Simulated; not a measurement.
Reactions of `BOCF`.

Program: an electronic-structure code. Geometries: PBE0-D4/def2-TZVP. ΔE: electronic, gas phase. CBS: MP2 limit from def2 TZ/QZ plus the TZ coupled-cluster correction, frozen cores. This one scheme is used for every species. Functionals use def2-TZVPP. One conformer a species, not always the lowest.

```json
{"reaction": "`BOCF` + `CN[SiH2]Cl` → `BN(C)[SiH2]Cl` + `OCF`", "PBE-D4 (kJ/mol)": "-7", "ωB97X-V (kJ/mol)": "-1", "CCSD(T)/CBS(def2) (kJ/mol)": "-5"}
{"reaction": "`BOCF` + `[AlH3]` → `BO[CH2][AlH2]` + H–F", "PBE-D4 (kJ/mol)": "-38", "ωB97X-V (kJ/mol)": "-25", "CCSD(T)/CBS(def2) (kJ/mol)": "-42"}
{"reaction": "`BOCF` + `CC1CC1` → `BC1(C)CC1` + `OCF`", "PBE-D4 (kJ/mol)": "104", "ωB97X-V (kJ/mol)": "112", "CCSD(T)/CBS(def2) (kJ/mol)": "108"}
{"reaction": "`BOCF` + silanol → `BO[SiH3]` + `OCF`", "PBE-D4 (kJ/mol)": "-4", "ωB97X-V (kJ/mol)": "-5", "CCSD(T)/CBS(def2) (kJ/mol)": "-4"}
{"reaction": "`BOCF` + `OB[SiH3]` → `FCOB[SiH3]` + `BO`", "PBE-D4 (kJ/mol)": "2", "ωB97X-V (kJ/mol)": "2", "CCSD(T)/CBS(def2) (kJ/mol)": "2"}
{"reaction": "`BOCF` + `C=CCN[SiH3]` → `BN([SiH3])CC=C` + `OCF`", "PBE-D4 (kJ/mol)": "-15", "ωB97X-V (kJ/mol)": "-9", "CCSD(T)/CBS(def2) (kJ/mol)": "-13"}
{"reaction": "`BOCF` + `C[SiH2]O` → `BO[SiH2]C` + `OCF`", "PBE-D4 (kJ/mol)": "-7", "ωB97X-V (kJ/mol)": "-7", "CCSD(T)/CBS(def2) (kJ/mol)": "-6"}
{"reaction": "`BOCF` + silanol → `FCO[SiH3]` + `BO`", "PBE-D4 (kJ/mol)": "-6", "ωB97X-V (kJ/mol)": "-6", "CCSD(T)/CBS(def2) (kJ/mol)": "-4"}
{"reaction": "`BOCF` + `COCN` → `BNCOC` + `OCF`", "PBE-D4 (kJ/mol)": "-15", "ωB97X-V (kJ/mol)": "-9", "CCSD(T)/CBS(def2) (kJ/mol)": "-10"}
```

Largest T1 diagnostic: 0.014, for `OB[SiH3]`.

Wall times of runs on species here (2 to 16 atoms): PBE-D4/def2-TZVPP single point (21 runs), 0.2 to 4.4 s each; wB97X-V/def2-TZVPP single point (21 runs), 0.4 to 12 s each; PBE0-D4/def2-TZVP relaxation (21 runs), 0.76 to 91 s each; PBE0-D4/def2-TZVP vibrational analysis (18 runs), 1.2 s to 4.2 min each. They ran on 2 to 4 threads of various AMD EPYC, Arm Neoverse and Intel Xeon processors (where recorded). Some hosts were shared, and the program was a development build.
